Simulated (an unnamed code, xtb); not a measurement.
# C2H6KSn: which of two structures lies lower

Structure I is `[CH3][Sn]([CH3])[K]`, a doublet and structure II is a doublet given by its coordinates. Both are isolated molecules in the gas phase, relaxed with B3LYP-D3(BJ)/def2-SVP.

I (Å):

```xyz
10

C     0.5397   -2.3518    0.7134
C    -1.1763   -0.8003   -1.6356
K    -4.2269   -3.1876    1.3293
Sn   -1.3526   -2.6802   -0.4349
H     0.4990   -1.3782    1.2293
H     0.7125   -3.1440    1.4580
H     1.3917   -2.3321    0.0135
H    -2.0371   -0.6579   -2.3070
H    -1.1015    0.0682   -0.9605
H    -0.2566   -0.8408   -2.2429
```

II (Å):

```yaml
atoms:
  - { symbol: C, position_ang: [-0.8993, 1.6824, 1.0626] }
  - { symbol: C, position_ang: [-1.1245, 1.0772, -0.3258] }
  - { symbol: K, position_ang: [-2.7405, -1.1055, 0.9814] }
  - { symbol: Sn, position_ang: [0.0379, -0.9059, -0.8017] }
  - { symbol: H, position_ang: [-1.3160, 1.0656, 1.8877] }
  - { symbol: H, position_ang: [-1.3355, 2.6926, 1.1837] }
  - { symbol: H, position_ang: [0.1766, 1.7632, 1.2897] }
  - { symbol: H, position_ang: [-0.7025, 1.7628, -1.0799] }
  - { symbol: H, position_ang: [-2.2052, 1.0384, -0.5756] }
  - { symbol: H, position_ang: [-1.5811, -1.7515, -1.1984] }
```

Close contacts (Å): C1–C2 1.53, C1–K3 3.34, C2–K3 3.01, C2–Sn4 2.35, K3–Sn4 3.31, C1–H5 1.11, C1–H6 1.11, C1–H7 1.10, C2–H8 1.10, C2–H9 1.11, K3–H5 2.75, K3–H9 2.70, K3–H10 2.55, Sn4–H10 1.87.

Problem. Which of the two would you expect CCSD(T)/def2-SVP + ΔMP2/def2-TZVPP electronic energies to favour?

Solution. Not settled: CCSD(T)/def2-SVP + ΔMP2/def2-TZVPP gives E(II) − E(I) = +7.09 kJ/mol, but this leans on the basis-set step: CCSD(T) alone gives −5.28 kJ/mol.

Level by level:

```
                             level               geometry  E(II) − E(I) (kJ/mol)  departure from the last row (kJ/mol)  job, with rough time for the two
             B3LYP-D3(BJ)/def2-SVP  B3LYP-D3(BJ)/def2-SVP                   −5.88                                −12.96             optimisation, 5.1 min
                       HF/def2-SVP  B3LYP-D3(BJ)/def2-SVP                   +3.63                                 −3.46           part of the CCSD(T) run
                      MP2/def2-SVP  B3LYP-D3(BJ)/def2-SVP                   +0.62                                 −6.46           part of the CCSD(T) run
                  CCSD(T)/def2-SVP  B3LYP-D3(BJ)/def2-SVP                   −5.28                                −12.37                      single point
CCSD(T)/def2-SVP + ΔMP2/def2-TZVPP  B3LYP-D3(BJ)/def2-SVP                   +7.09                                                   single point, 2.8 min
```

B3LYP-D3(BJ)/def2-SVP, CCSD(T)/def2-SVP put the two in the other order. MP2/def2-SVP finds them nearly level. The largest departure from CCSD(T)/def2-SVP + ΔMP2/def2-TZVPP is that of B3LYP-D3(BJ)/def2-SVP, 12.96 kJ/mol. Levels run at GFN2-xTB geometries aren't shown. The last row adds to CCSD(T) the change of the MP2 difference between the two basis sets, here +12.37 kJ/mol.

With harmonic frequencies from B3LYP-D3(BJ)/def2-SVP (ideal gas, rigid rotor, one conformer each, 298.15 K, 1 atm): on the last row, ΔE + ΔZPE = +4.73 kJ/mol. A mode under 50 cm⁻¹ makes harmonic enthalpies and free energies unreliable, so none is given.

Open shells are spin-unrestricted. The correlated steps freeze 11 core orbitals; the filled d shell of Sn is correlated; the last core shell of K is correlated, in a basis made for valence electrons. Atoms past krypton carry core potentials in the def2 sets and no spin–orbit term is included. Codes used: unnamed code; the last row on 2 threads of Intel(R) Xeon(R) Processor @ 2.70GHz on a shared host.
